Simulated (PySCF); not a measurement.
## AtSe: frontier orbitals

M06 at R = 2.573 Å; basis At def2-SVP with ECP60, Se def2-SVP; scalar-relativistic core potentials; PySCF 2.14. State: ²Π (doublet), unpaired electrons π ↑. Only the outer orbitals are listed, counted within each symmetry, core potentials removing the inner ones.

```json
{"spin": "α", "orbital": "10σ", "occ.": "1", "ε (eV)": "-21.77", "on At (%)": "82", "main shells (%)": "82 At s, 15 Se s"}
{"spin": "α", "orbital": "11σ", "occ.": "1", "ε (eV)": "-18.40", "on At (%)": "20", "main shells (%)": "80 Se s, 16 At s"}
{"spin": "α", "orbital": "12σ", "occ.": "1", "ε (eV)": "-9.76", "on At (%)": "49", "main shells (%)": "48 At p, 46 Se p"}
{"spin": "α", "orbital": "6π", "occ.": "1", "ε (eV)": "-8.87", "on At (%)": "44", "main shells (%)": "56 Se p, 43 At p"}
{"spin": "α", "orbital": "6π", "occ.": "1", "ε (eV)": "-8.31", "on At (%)": "59", "main shells (%)": "58 At p, 41 Se p"}
{"spin": "α", "orbital": "7π", "occ.": "1", "ε (eV)": "-7.03", "on At (%)": "57", "main shells (%)": "56 At p, 43 Se p"}
{"spin": "α", "orbital": "7π", "occ.": "1", "ε (eV)": "-6.44", "on At (%)": "42", "main shells (%)": "58 Se p, 41 At p"}
{"spin": "α", "orbital": "13σ", "occ.": "0", "ε (eV)": "-2.58", "on At (%)": "52", "main shells (%)": "48 Se p, 48 At p"}
{"spin": "α", "orbital": "14σ", "occ.": "0", "ε (eV)": "5.71", "on At (%)": "64", "main shells (%)": "54 At s, 33 Se s, 10 At d"}
{"spin": "α", "orbital": "15σ", "occ.": "0", "ε (eV)": "7.22", "on At (%)": "76", "main shells (%)": "52 At p, 21 Se d, 20 At d"}
{"spin": "β", "orbital": "10σ", "occ.": "1", "ε (eV)": "-21.53", "on At (%)": "86", "main shells (%)": "85 At s, 11 Se s"}
{"spin": "β", "orbital": "11σ", "occ.": "1", "ε (eV)": "-17.55", "on At (%)": "18", "main shells (%)": "82 Se s, 13 At s"}
{"spin": "β", "orbital": "12σ", "occ.": "1", "ε (eV)": "-9.49", "on At (%)": "51", "main shells (%)": "50 At p, 43 Se p"}
{"spin": "β", "orbital": "6π", "occ.": "1", "ε (eV)": "-8.12", "on At (%)": "65", "main shells (%)": "65 At p, 35 Se p"}
{"spin": "β", "orbital": "6π", "occ.": "1", "ε (eV)": "-7.81", "on At (%)": "79", "main shells (%)": "79 At p, 20 Se p"}
{"spin": "β", "orbital": "7π", "occ.": "1", "ε (eV)": "-6.16", "on At (%)": "36", "main shells (%)": "64 Se p, 35 At p"}
{"spin": "β", "orbital": "7π", "occ.": "0", "ε (eV)": "-4.17", "on At (%)": "22", "main shells (%)": "78 Se p, 21 At p"}
{"spin": "β", "orbital": "13σ", "occ.": "0", "ε (eV)": "-2.36", "on At (%)": "49", "main shells (%)": "51 Se p, 45 At p"}
{"spin": "β", "orbital": "14σ", "occ.": "0", "ε (eV)": "5.67", "on At (%)": "62", "main shells (%)": "54 At s, 36 Se s, 8 At d"}
```

Task: Which are the highest filled and the lowest empty level, where do they sit, and how wide is the gap?

Result: Highest filled β 7π at -6.16 eV (in %: 64 Se p, 35 At p); lowest empty β 7π at -4.17 eV (in %: 78 Se p, 21 At p); the gap at M06 is 1.99 eV. Both belong to one degenerate shell, split only by its one-sided filling, so this is no excitation gap.

| Item | Value |
| --- | --- |
| bond order (Mayer) | 1.38 |
| ⟨S²⟩ | 0.753 |
| charge on At (Mulliken, basis-dependent) | 0.13 |
| charge on At (Löwdin, basis-dependent) | 0.13 |
| dipole moment (positive dipole means At(−)Se(+)) | -1.37 D |

These are scalar-relativistic numbers at best; spin–orbit coupling would shift them, the dissociation energy most. The state is the lowest determinant that a PBE0 search found; another state may lie lower at other levels.
